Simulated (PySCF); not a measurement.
Molecule: SMILES O=[Se](=O)(F)F, F₂O₂Se.

Cartesian coordinates in Å; atom numbers follow the order of the lines, from 1:
```xyz
5

O    -0.276   -1.258   -1.067
Se   -0.058   -0.169    0.052
O    -0.291   -0.332    1.601
F    -0.859    1.260   -0.449
F     1.500    0.505   -0.171
```

Geometry PBE0-D3(BJ)/def2-SVP throughout; GIAO in PySCF 2.14.0 with density-fitted response routines, gas phase, one conformer, non-relativistic; equivalent atoms averaged; functional PBE0.

**Question.** How do the absolute shieldings σ depend on the basis set? (ppm; last column core-seconds on shared hosts with different chips, so compare them loosely)

**Answer.** 
| basis set | functions | O1/O3 | Se2 | F4/F5 | core-s |
| --- | --- | --- | --- | --- | --- |
| STO-3G | 38 | 143.2 | 2247.6 | 327.6 | 1.9 |
| pcSseg-0 | 61 | -76.0 | 723.6 | 103.1 | 3.2 |
| 6-31G | 63 | -66.5 | 1049.9 | 75.0 | 4 |
| cc-pVDZ | 83 | 2.0 | 1015.1 | 109.2 | 4.7 |
| 6-31G* | 88 | 22.0 | 1030.0 | 110.2 | 5.3 |
| def2-SVP | 88 | 11.3 | 910.1 | 116.0 | 4.8 |
| pcSseg-1 | 109 | -20.0 | 743.6 | 89.7 | 7.2 |
| aug-cc-pVDZ | 128 | 14.7 | 1045.5 | 116.3 | 8.7 |
| cc-pVTZ | 163 | 11.6 | 887.5 | 104.7 | 14 |
| def2-TZVP | 172 | 7.7 | 865.9 | 101.4 | 11 |
| pcSseg-2 | 207 | 2.6 | 768.3 | 100.2 | 15 |

**Question.** Which nucleus moves most, in ppm?

**Answer.** Se2 (selenium bonded to 2 F, 2 O): from 723.6 ppm with pcSseg-0 to 2247.6 ppm with STO-3G. The smallest spread is 219.2 ppm, at O1/O3.

**Question.** Taking the largest basis, pcSseg-2 (207 functions), as the yardstick, rank the others by their worst heavy-atom deviation.

**Answer.** pcSseg-1 24.6 ppm (109 functions), pcSseg-0 78.6 ppm (61 functions), def2-TZVP 97.6 ppm (172 functions), cc-pVTZ 119.3 ppm (163 functions), def2-SVP 141.8 ppm (88 functions), cc-pVDZ 246.9 ppm (83 functions), 6-31G* 261.7 ppm (88 functions), aug-cc-pVDZ 277.3 ppm (128 functions), 6-31G 281.6 ppm (63 functions), STO-3G 1479.4 ppm (38 functions).

Relativistic effects, spin–orbit coupling among them, are left out; they matter for Se and for the light atoms bonded to it.

A small basis that lands close on one nucleus may do so by chance; judge by the trend and by all nuclei.
